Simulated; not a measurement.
Input file:

```yaml
crystal:
  periodic: [false, false, false]
  atoms:
    - { symbol: C, position_ang: [-0.692164, -2.074798, 0.369043] }
    - { symbol: C, position_ang: [-0.892199, -0.764753, 0.182216] }
    - { symbol: B, position_ang: [0.21443, 0.305852, -0.063881] }
    - { symbol: "N", position_ang: [1.555428, -0.041033, -0.12082] }
    - { symbol: C, position_ang: [-0.192235, 1.84848, -0.258611] }
    - { symbol: F, position_ang: [-1.580571, 2.080376, -0.171206] }
    - { symbol: H, position_ang: [0.307789, -2.523545, 0.365206] }
    - { symbol: H, position_ang: [-1.511587, -2.781987, 0.540819] }
    - { symbol: H, position_ang: [-1.929085, -0.402729, 0.206499] }
    - { symbol: H, position_ang: [2.322684, 0.636031, -0.281595] }
    - { symbol: H, position_ang: [1.904221, -1.009586, -0.006959] }
    - { symbol: H, position_ang: [0.333748, 2.477302, 0.499575] }
    - { symbol: H, position_ang: [0.180142, 2.21559, -1.245487] }
basis:
  gaussian: { orbitals: STO-3G }
hamiltonian:
  xc: pbe0
neb:
  order_check: false
  images: 7
  f_tol: 0.05
  max_iterations: 60
  final_atoms:
    - { symbol: C, position_ang: [-0.69431287, -2.07863974, 0.33599883] }
    - { symbol: C, position_ang: [-0.89034939, -0.76202026, 0.19688648] }
    - { symbol: B, position_ang: [0.216474, 0.30942891, -0.04494543] }
    - { symbol: "N", position_ang: [1.55928836, -0.03364453, -0.07239295] }
    - { symbol: C, position_ang: [-0.19381626, 1.84533938, -0.27711027] }
    - { symbol: F, position_ang: [-1.56921062, 2.09499883, -0.09018004] }
    - { symbol: H, position_ang: [0.30182526, -2.53378079, 0.28987715] }
    - { symbol: H, position_ang: [-1.51474716, -2.78616668, 0.50130536] }
    - { symbol: H, position_ang: [-1.92480856, -0.39652197, 0.25256171] }
    - { symbol: H, position_ang: [1.90816538, -0.99961126, 0.06183414] }
    - { symbol: H, position_ang: [2.32798893, 0.64248974, -0.22929207] }
    - { symbol: H, position_ang: [0.39623688, 2.5079222, 0.400233] }
    - { symbol: H, position_ang: [0.09786705, 2.15540616, -1.30997691] }
  initial_path:
    images:
      - { positions_ang: [[-0.692164, -2.074798, 0.369043], [-0.892199, -0.764753, 0.182216], [0.21443, 0.305852, -0.063881], [1.555428, -0.041033, -0.12082], [-0.192235, 1.84848, -0.258611], [-1.580571, 2.080376, -0.171206], [0.307789, -2.523545, 0.365206], [-1.511587, -2.781987, 0.540819], [-1.929085, -0.402729, 0.206499], [2.322684, 0.636031, -0.281595], [1.904221, -1.009586, -0.006959], [0.333748, 2.477302, 0.499575], [0.180142, 2.21559, -1.245487]] }
      - { positions_ang: [[-0.6800383, -2.08870991, 0.31880858], [-0.90469392, -0.76995844, 0.13128166], [0.20217156, 0.30755592, -0.05893534], [1.60132446, -0.04554354, -0.05367369], [-0.19154613, 1.84315425, -0.26154682], [-1.44073703, 2.1278345, 0.06331041], [0.31690853, -2.50717312, 0.35101266], [-1.50160435, -2.78105819, 0.4424219], [-1.93635658, -0.41219113, 0.12412097], [2.26381247, 0.40362152, -0.40467925], [1.91031493, -0.74284261, 0.29274577], [0.43659404, 2.47514026, 0.31386512], [-0.05554868, 2.15537049, -1.24393298]] }
      - { positions_ang: [[-0.66791259, -2.10262182, 0.26857417], [-0.91718884, -0.77516388, 0.08034732], [0.18991313, 0.30925984, -0.05398967], [1.64722092, -0.05005409, 0.01347262], [-0.19085727, 1.83782851, -0.26448264], [-1.30090306, 2.175293, 0.29782682], [0.32602806, -2.49080124, 0.33681933], [-1.4916217, -2.78012938, 0.34402479], [-1.94362816, -0.42165327, 0.04174294], [2.20494095, 0.17121204, -0.5277635], [1.91640886, -0.47609922, 0.59245054], [0.53944008, 2.47297852, 0.12815525], [-0.29123937, 2.09515098, -1.24237897]] }
      - { positions_ang: [[-0.65578689, -2.11653373, 0.21833975], [-0.92968377, -0.78036932, 0.02941298], [0.17765469, 0.31096375, -0.04904401], [1.69311738, -0.05456463, 0.08061894], [-0.1901684, 1.83250276, -0.26741846], [-1.16106909, 2.2227515, 0.53234323], [0.33514759, -2.47442936, 0.32262599], [-1.48163905, -2.77920057, 0.24562769], [-1.95089974, -0.4311154, -0.04063508], [2.14606942, -0.06119744, -0.65084775], [1.92250279, -0.20935582, 0.89215531], [0.64228612, 2.47081677, -0.05755463], [-0.52693005, 2.03493148, -1.24082495]] }
      - { positions_ang: [[-0.64366119, -2.13044564, 0.16810533], [-0.94217869, -0.78557476, -0.02152136], [0.16539626, 0.31266767, -0.04409835], [1.73901384, -0.05907518, 0.14776525], [-0.18947954, 1.82717702, -0.27035429], [-1.02123513, 2.27021001, 0.76685964], [0.34426712, -2.45805748, 0.30843266], [-1.47165639, -2.77827176, 0.14723058], [-1.95817132, -0.44057753, -0.12301311], [2.0871979, -0.29360692, -0.77393201], [1.92859672, 0.05738757, 1.19186008], [0.74513215, 2.46865503, -0.2432645], [-0.76262074, 1.97471197, -1.23927093]] }
      - { positions_ang: [[-0.65632411, -2.11749416, 0.21007871], [-0.92922137, -0.77968613, 0.0330806], [0.17816569, 0.31185798, -0.04431012], [1.69408247, -0.05271752, 0.0927257], [-0.19056372, 1.83171761, -0.27204328], [-1.158229, 2.22640721, 0.55259972], [0.33365665, -2.4769883, 0.30379378], [-1.48242909, -2.78024549, 0.23574928], [-1.94983063, -0.42956364, -0.0291194], [2.04243977, -0.470108, -0.56499047], [2.02844477, 0.20366311, 0.83657204], [0.65790834, 2.47847182, -0.08239013], [-0.54749879, 2.01988552, -1.25694743]] }
      - { positions_ang: [[-0.66898703, -2.10454269, 0.25205208], [-0.91626404, -0.77379751, 0.08768256], [0.19093513, 0.31104829, -0.04452189], [1.6491511, -0.04635985, 0.03768615], [-0.1916479, 1.8362582, -0.27373228], [-1.29522287, 2.18260442, 0.3383398], [0.32304619, -2.49591913, 0.2991549], [-1.49320178, -2.78221922, 0.32426797], [-1.94148994, -0.41854975, 0.0647743], [1.99768164, -0.64660909, -0.35604893], [2.12829283, 0.34993865, 0.48128401], [0.57068452, 2.48828861, 0.07848425], [-0.33237684, 2.06505906, -1.27462392]] }
      - { positions_ang: [[-0.68164995, -2.09159121, 0.29402546], [-0.90330672, -0.76790889, 0.14228452], [0.20370457, 0.3102386, -0.04473366], [1.60421973, -0.04000219, -0.0173534], [-0.19273208, 1.84079879, -0.27542128], [-1.43221675, 2.13880162, 0.12407988], [0.31243573, -2.51484996, 0.29451602], [-1.50397447, -2.78419295, 0.41278666], [-1.93314925, -0.40753586, 0.15866801], [1.95292351, -0.82311017, -0.1471074], [2.22814088, 0.4962142, 0.12599597], [0.4834607, 2.49810541, 0.23935862], [-0.1172549, 2.11023261, -1.29230041]] }
      - { positions_ang: [[-0.69431287, -2.07863974, 0.33599883], [-0.89034939, -0.76202026, 0.19688648], [0.216474, 0.30942891, -0.04494543], [1.55928836, -0.03364453, -0.07239295], [-0.19381626, 1.84533938, -0.27711027], [-1.56921062, 2.09499883, -0.09018004], [0.30182526, -2.53378079, 0.28987715], [-1.51474716, -2.78616668, 0.50130536], [-1.92480856, -0.39652197, 0.25256171], [1.90816538, -0.99961126, 0.06183414], [2.32798893, 0.64248974, -0.22929207], [0.39623688, 2.5079222, 0.400233], [0.09786705, 2.15540616, -1.30997691]] }
```

Run as:

```bash
$ dft run input.yaml --threads 1 --pin off --max-ram 2048MiB --backend cpu --events-out ev --progress --plain --runs-dir out
```

Hardware: 1 thread of Arm Neoverse V2 (shared host).

**Question.** Roughly how long does this run take, and how much memory?

**Answer.** 5.2 min, with a peak of 0.1 GiB, for 19 band iterations.
